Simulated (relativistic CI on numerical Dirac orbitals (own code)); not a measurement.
# Sensitivity of the levels of Bk XXIV to α and to the nuclear radius

These numbers are calculated, not measured: Dirac-Coulomb-Breit CI, separate exchange-only KLI orbitals for each configuration, derivatives by finite differences, unscaled Slater integrals, QED left out (own radial code, finite nucleus).

CI space (outside the closed core [Kr] 4d10 4f14): 5s2.5p6.5d6, 5s2.5p6.5d5.5f, 5s2.5p4.5d8, 5s2.5p6.5d5.6s, 5s.5p6.5d7, 5s2.5p6.5d4.6s2, 5p6.5d8, 5s.5p6.5d5.6s2. Levels of other configurations are missing.

With x = (α/α₀)² − 1 an excitation energy changes as ω = ω₀ + qx; K = 2q/ω₀ is the relative enhancement. Terms are leading LS components, so labels can repeat. The field-shift factor is F = δν/δ⟨r²⟩ for the transition from the lowest level.

Lowest level 5s2.5p6.5d6 3F_4.

```
           Level  ω₀ (cm⁻¹)  q (cm⁻¹)      K  F (GHz/fm²)
5s2.5p6.5d6 3P_2      13368       983  0.147        -1.36
5s2.5p6.5d6 3P_0      45622     10160  0.445         3.02
5s2.5p6.5d6 5D_3      99757    117200   2.35           17
5s2.5p6.5d6 5D_4     105647    111000    2.1           17
5s2.5p6.5d6 5D_1     107968    117300   2.17         17.3
5s2.5p6.5d6 3G_5     124344    112100    1.8         17.5
5s2.5p6.5d6 3H_6     126744    112200   1.77         17.5
5s2.5p6.5d6 3F_2     133672    114000   1.71         15.1
5s2.5p6.5d6 3D_3     137512    114800   1.67         18.5
5s2.5p6.5d6 3P_0     155057    109400   1.41         17.8
5s2.5p6.5d6 3P_1     162248    117800   1.45         19.1
5s2.5p6.5d6 3D_2     163015    122900   1.51         20.2
5s2.5p6.5d6 1G_4     165102    118400   1.43         19.2
5s2.5p6.5d6 3F_3     169285    113400   1.34         18.6
5s2.5p6.5d6 5D_2     212701    229500   2.16           32
5s2.5p6.5d6 5D_0     218329    226800   2.08         35.7
5s2.5p6.5d6 3H_4     228836    228100   1.99         33.4
5s2.5p6.5d6 5D_3     234053    225500   1.93         33.7
5s2.5p6.5d6 3H_5     239280    229200   1.92         34.7
5s2.5p6.5d6 3F_3     249288    230800   1.85         35.7
5s2.5p6.5d6 1I_6     249379    227800   1.83         35.2
5s2.5p6.5d6 3D_1     253212    224000   1.77           34
5s2.5p6.5d6 3F_2     261092    227800   1.74         32.2
```

At this charge energies of transitions that change n are usually good to better than 1 %, and those within a shell (Δn = 0) to a few per cent. Terms inside the open d or f shell come out 10 to 20 % too wide with unscaled integrals.
